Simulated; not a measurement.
An input meant for Cu(amdMe)(C2H2) (C6H11CuN2) (charge 0, singlet; atoms displaced at random, 0.15 Å in each coordinate).

```yaml
crystal:
  periodic: [true, true, true]
  atoms:
    - {symbol: Cu, position_ang: [-1.004848, -1.474387, -0.145447]}
    - {symbol: N, position_ang: [0.991576, -0.577530, -0.363653]}
    - {symbol: C, position_ang: [2.159107, -0.839805, -0.258250]}
    - {symbol: C, position_ang: [0.170212, 0.604008, 0.089670]}
    - {symbol: C, position_ang: [1.198854, 1.997604, 0.086260]}
    - {symbol: N, position_ang: [-0.785206, 0.652395, 0.435762]}
    - {symbol: C, position_ang: [-1.768500, 1.515110, 0.550131]}
    - {symbol: H, position_ang: [2.901177, 0.215474, -1.157358]}
    - {symbol: H, position_ang: [2.526664, -1.822485, -0.734302]}
    - {symbol: H, position_ang: [2.928829, -0.578740, 0.574717]}
    - {symbol: H, position_ang: [1.753734, 2.336129, -0.801118]}
    - {symbol: H, position_ang: [1.950267, 2.120659, 0.925889]}
    - {symbol: H, position_ang: [0.452442, 2.732328, 0.334344]}
    - {symbol: H, position_ang: [-2.862696, 1.362582, 0.206202]}
    - {symbol: H, position_ang: [-1.686911, 2.259477, -0.454617]}
    - {symbol: H, position_ang: [-1.709863, 2.520538, 1.291136]}
    - {symbol: C, position_ang: [-2.259042, -2.573155, -0.004864]}
    - {symbol: C, position_ang: [-1.032775, -3.404236, -0.245801]}
    - {symbol: H, position_ang: [-3.092565, -2.517900, 0.013990]}
    - {symbol: H, position_ang: [-0.631765, -4.378726, -0.363257]}
basis:
  gaussian: {orbitals: aug-cc-pVDZ, fitting: {mean_field: cc-pVTZ-jkfit}}
hamiltonian: {xc: {name: wPBEh}}
```

```sh
$ dft run in.yaml --threads 4 --pin off --events-out ev --progress --plain --max-ram 4787MiB
```

(1) Predict how the program answers.

## Answers

(1) The input was rejected before any iteration. The species is marked periodic without a cell.
```
Error: YAML parse error: error: line 2 column 3: crystal: missing field `lattice` (a structure is typed as `lattice` and `atoms`, a molecule's as `atoms` in Å alone, or read from a run's directory, `checkpoint`)
 --> <input>:2:3
1 | crystal:
2 |   periodic: [true, true, true]
3 |   atoms:
4 |     - {symbol: Cu, position_ang: [-1.004848, -1.474387, -0.145447]}
```

Time and hardware: the run behind this (20 atoms in its input) lasted 0.05 s of wall time on 4 threads of Arm Neoverse V1. The host was shared, so the time is rough. The program was a development build.
